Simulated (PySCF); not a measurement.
Ligands exchanged one at a time, B N(CH3)2-I. Gas-phase values, no solvent. One relaxed conformer stands for each flexible species; it need not be the lowest. Strings in code marks are SMILES.

The four lowest singlet excitations (Tamm–Dancoff). Computed with ωB97X-D3(BJ)/def2-TZVP // B3LYP-D3(BJ)/def2-SVP (PySCF). Excitations are Tamm–Dancoff values on a coarser integration grid. The basis has no diffuse functions, so Rydberg states are missing or too high.

```csv
state,energy (eV),wavelength (nm),oscillator strength
S1,6.32,196,0.008
S2,6.32,196,0.008
S3,6.98,178,0.047
S4,7.04,176,0.257
```

Task: Identify which member gives these states.
A. `CN(C)B(I)I` (C–N–B–I torsion 0°)
B. `CN(C)B(I)N(C)C` (C–N–B–I torsion 150°, I–B–N–C torsion -24°)
C. `IB(I)I`
D. `CN(C)B(N(C)C)N(C)C`

Result: D, `CN(C)B(N(C)C)N(C)C`
